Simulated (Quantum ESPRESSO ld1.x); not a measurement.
Results of a calculation; reference values are marked as such.
The californium ion Cf95+, 3 electrons, occupied as [He] 2s1.

Code: ld1.x of Quantum ESPRESSO 7.5. Model: scalar-relativistic Kohn-Sham, revPBE, spin-unpolarised, spherical densities, point nucleus; without spin polarisation the odd electron is poorly described.

Energy parts (eV):
total: -344170.8
kinetic: 487154.4
electron-nucleus: -834742.5
Hartree: 5933.6
exchange-correlation: -2516.3

Orbitals (lengths in bohr, moments of r in powers of bohr; r(90%) holds 90 % of the orbital's charge):
orbital  occ.  eigenvalue (eV)  r(90%)
1s          2          -150239  0.0230
2s          1         -38396.7  0.0782

The highest occupied level is 2s at -38397 eV. For comparison, the ionisation energy in NIST's Atomic Spectra Database is 38444 eV (theoretical). In exact Kohn-Sham theory the highest level is minus the ionisation energy, but local and semilocal functionals leave it too shallow, through self-interaction and a potential that decays too fast; potentials with the right tail come closer. Summed over all electrons, <r^2> = 0.003417 bohr^2, which gives a Langevin (diamagnetic) susceptibility term of -0.00271 x 10^-6 cm^3/mol. The density falls to 0.001 e/bohr^3 at r = 0.20 bohr.

Beside tabulated values, note that scalar-relativistic runs lack spin-orbit coupling.

Cost: the calculation behind this took 0.65 s of wall time on one thread of Intel Xeon at 2.6 GHz. The host was shared with other jobs.
